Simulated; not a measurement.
Several starts with the same atoms were relaxed. Sn(Et)4, drawn as C[CH2][Sn]([CH2]C)([CH2]C)[CH2]C. Multiplicity 1 throughout.

Each start was first relaxed at a cheaper level, as named. Atoms are numbered as in the pre-relaxed start A:

```xyz
29

C     -2.5235     0.8785     0.8033
C     -1.8571     0.3764    -0.4638
Sn     0.3584     0.1355    -0.2834
C      0.8199    -0.6993     1.7361
C      0.3459    -2.1270     1.9315
C      1.3801     2.1095    -0.5181
C      0.8419     3.1973     0.3899
C      1.1002    -1.2630    -1.8637
C      0.1338    -2.3802    -2.2046
H     -2.3608     0.1910     1.6292
H     -2.1385     1.8528     1.0917
H     -3.5980     0.9714     0.6470
H     -2.2765    -0.5893    -0.7411
H     -2.0530     1.0641    -1.2848
H      0.3588    -0.0507     2.4794
H      1.8976    -0.6442     1.8813
H     -0.7293    -2.2069     1.7927
H      0.5833    -2.4652     2.9398
H      0.8311    -2.7977     1.2274
H      2.4409     1.9591    -0.3271
H      1.2780     2.4125    -1.5584
H      0.9347     2.9162     1.4355
H      1.3990     4.1209     0.2365
H     -0.2053     3.3968     0.1802
H      1.3192    -0.6798    -2.7558
H      2.0415    -1.6812    -1.5121
H     -0.0948    -2.9835    -1.3303
H     -0.7977    -1.9823    -2.5978
H      0.5700    -3.0319    -2.9610
```
Charge 0, spin multiplicity 1.

Method: PBE0/def2-SVP with def2 ECPs, restricted as run.

```
                                                                                    start  first stationary point  final structure  point group; torsions C1-C2-Sn3-C4, C2-Sn3-C4-C5 (°)  ΔE (kcal/mol)
-  --------------------------------------------------------------------------------------  ----------------------  ---------------  ----------------------------------------------------  -------------
A   torsions set: C1-C2-Sn3-C4 = 60 deg, C2-Sn3-C4-C5 = 90 deg; pre-relaxed with GFN2-xTB       very flat minimum       same bonds                                            C2; 53, 55            0.3
B                      reference geometry (rough xTB geometry); pre-relaxed with GFN2-xTB       very flat minimum       same bonds                                         C1; -41, -180            0.0
C  torsions set: C1-C2-Sn3-C4 = 180 deg, C2-Sn3-C4-C5 = 60 deg; pre-relaxed with GFN2-xTB       very flat minimum       same bonds                                           C1; 179, 43            0.0
```

ΔE is the electronic energy of the final structure above the lowest one found. The lowest harmonic wavenumbers are about 20 cm-1 for A and B and 18 cm-1 for C. Bonds are judged by distance (1.2 times the sum of covalent radii, 1.32 for bridging hydrogen, 1.5 where pieces are held stiffly; atoms across a flat four-ring of two O, N, S or halogen bridges, and doubly bridged s-block atoms, are not joined). These are local relaxations, not a global search.
